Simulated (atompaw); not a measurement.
N (Z = 7): PAW (atompaw) pseudisation with PBE, scalar-relativistic reference atom.

| Item | Value |
| --- | --- |
| Element | N (Z = 7) |
| Generator | atompaw 4.2.0.5 |
| Type | PAW |
| Functional | PBE |
| Relativity | scalar-relativistic |
| Frozen core | [He] |
| Valence charge | 5 |
| Reference configuration | 2s2 2p2 (charge +1) |
| Partial waves | 2s (bound): rc 1.25 bohr; 2s channel at -1.45 Ry: rc 1.25 bohr; 2p (bound): rc 1.80 bohr; 2p channel at 0.65 Ry: rc 1.70 bohr; 3d channel at 0.4 Ry: rc 1.80 bohr |
| Local potential | troulliermartins scheme with l = 3 at 0 Ry, radius 1.60 bohr |
| Core correction | smooth core density matched at 1.00 bohr |
| Augmentation charge | sinc compensation charge, radius 1.45 bohr; PAW radius 1.80 bohr; waves and projectors: custom polynom gramschmidtortho |

All-electron outer shells of the reference configuration (PBE, scalar-relativistic, ld1.x):

| shell | level (eV) | outermost node (bohr) | outermost maximum (bohr) |
| --- | --- | --- | --- |
| 2s | -32.46 | 0.32 | 0.99 |
| 2p | -20.69 | – | 0.92 |

Estimate the cutoffs (Ry, on a coarse ladder) from which the occupation-weighted sum of valence levels, in a spherical-Bessel basis at the reference potential, stays within 10 and 1 mRy of its value at 400 Ry.

21 Ry and 35 Ry.

What does a ghost test show?

No extra level below or beside the all-electron valence levels (s, p, d, f tested).

Is the overlap operator S = 1 + Σ q|β⟩⟨β| positive definite (Bessel basis up to 400 Ry)?

Yes: its lowest eigenvalue is 0.47 (s channel).

Timing: the atompaw run behind this took 0.74 s (wall time) on one thread (processor not recorded).
